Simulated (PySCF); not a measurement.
Isomers of CH7FGeSi.

All values: PBE0/def2-SVPD (PySCF) at PBE0-D3(BJ)/def2-SVP geometries, gas phase, one conformer each. Core orbitals are frozen in the response; Δα² is half the sum of the squared differences of the principal polarisabilities. The calculation is non-relativistic, for germanium too.

**Question.** Rank by mean static polarisability, highest first.
A. `[F:1][GeH2:2][CH2:3][SiH3:4]` with F1–Ge2–C3–Si4 -56°
B. `[F:1][CH2:2][SiH2:3][GeH3:4]` with F1–C2–Si3–Ge4 -6°
C. `C[Si@@H]([GeH3])F`

**Answer.** B (11.45 Å³), C (10.95 Å³), A (10.47 Å³).

**Question.** Rank by vertical ionisation energy (ΔSCF), highest first.
A. `[F:1][SiH2:2][CH2:3][GeH3:4]` with F1–Si2–C3–Ge4 179°
B. `F[C@@H]([SiH3])[GeH3]`
C. `C[Si@H](F)[GeH3]`

**Answer.** A (10.92 eV), B (10.23 eV), C (10.09 eV).

All values together:

```
               SMILES  μ (D)  HOMO (eV)  LUMO (eV)  α (Å³)  Δα (Å³)  ΔSCF removal energy (eV)
       FC[SiH2][GeH3]   1.56      -8.19      -0.14   11.45     3.10                     10.14
 [F][GeH2][CH2][SiH3]   2.63      -8.86      -0.08   10.47     3.01                     10.80
F[C@@H]([SiH3])[GeH3]   1.44      -8.26       0.07   11.03     2.97                     10.23
     C[Si@H](F)[GeH3]   1.83      -8.09      -0.15   10.95     3.06                     10.09
   F[SiH2][CH2][GeH3]   1.62      -8.97      -0.15   10.40     2.52                     10.92
```

Conformers: `[F:1][CH2:2][SiH2:3][GeH3:4]` with F1–C2–Si3–Ge4 -6°; `[F:1][GeH2:2][CH2:3][SiH3:4]` with F1–Ge2–C3–Si4 -56°; `[F:1][SiH2:2][CH2:3][GeH3:4]` with F1–Si2–C3–Ge4 179°.

**Question.** By how much does the ΔSCF value exceed −ε(HOMO) over the species that have both?

**Answer.** By 1.94 to 2.00 eV, 1.96 eV on average, over 5 species.

Run times: 5 timed runs behind this (TDDFT PBE0/def2-SVPD; inputs of 11 atoms) needed 54 s to 1.8 min of wall time each (median 76 s), on one thread (processor not recorded).
